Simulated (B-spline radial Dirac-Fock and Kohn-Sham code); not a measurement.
## Es¹³⁺: scattering cross sections and density moments

System: einsteinium as Es¹³⁺, configuration [Xe] 4f14 5d10 5f4 6s2 6p2.

The run's input, task.json:

```json
{"items": [{
  "Z": 99,
  "q": 13,
  "cfg": [[1, 0, 2], [2, 0, 2], [2, 1, 6], [3, 0, 2], [3, 1, 6], [3, 2, 10], [4, 0, 2], [4, 1, 6], [4, 2, 10], [4, 3, 14], [5, 0, 2], [5, 1, 6], [5, 2, 10], [5, 3, 4], [6, 0, 2], [6, 1, 2]],
  "A": 252,
  "rrms": 5.8505,
  "do": ["scatter"],
  "s": [0.0, 0.05, 0.1, 0.15, 0.2, 0.25, 0.3, 0.35, 0.4, 0.45, 0.5, 0.6, 0.7, 0.8, 0.9, 1.0, 1.1, 1.2, 1.4, 1.6, 1.8, 2.0, 2.5, 3.0, 3.5, 4.0, 5.0, 6.0],
  "pz": [0, 0.1, 0.2, 0.3, 0.4, 0.5, 0.6, 0.8, 1.0, 1.2, 1.4, 1.6, 1.8, 2.0, 2.5, 3.0, 4.0, 5.0, 7.0, 10.0, 15.0, 20.0, 30.0, 40.0, 60.0, 100.0],
  "hv_scatter": [2000, 5000, 10000, 17479.3, 30000, 50000, 100000, 500000]
}]}
```

Command: `python xray_run.py task.json out`

Model: Dirac-Fock orbitals of the configuration average with a finite nucleus. Program: a radial finite-basis atomic code.

```
Sum of ⟨r⟩                          : 33.35 bohr
Sum of ⟨r²⟩                         : 23.52 bohr²
Sum of ⟨1/r⟩                        : 893.52 per bohr
Langevin diamagnetic susceptibility : -18.6 × 10⁻⁶ cm³/mol
Lamb shielding (α²/3)Σ⟨1/r⟩         : 15860 ppm
```

Coherent scattering is the Thomson cross section weighted by f₀², without anomalous dispersion; incoherent scattering is Klein-Nishina weighted by S. The Lamb formula is the non-relativistic shielding expression. Electron correlation is left out.

```
hν (keV)  coherent (b)  incoherent (b)  incoherent per electron (b)
       2          4678           1.289                       0.0150
       5          3777           5.405                       0.0629
      10          2454           11.55                        0.134
 17.4793          1448           18.48                        0.215
      30         742.1           25.29                        0.294
      50         362.7           30.70                        0.357
     100         120.4           33.71                        0.392
     500         6.891           23.97                        0.279
```

Incoherent scattering overtakes coherent scattering between 100 and 500 keV.

Values without a named source are computed, but for edge energies of neutral atoms, which are taken from tables.
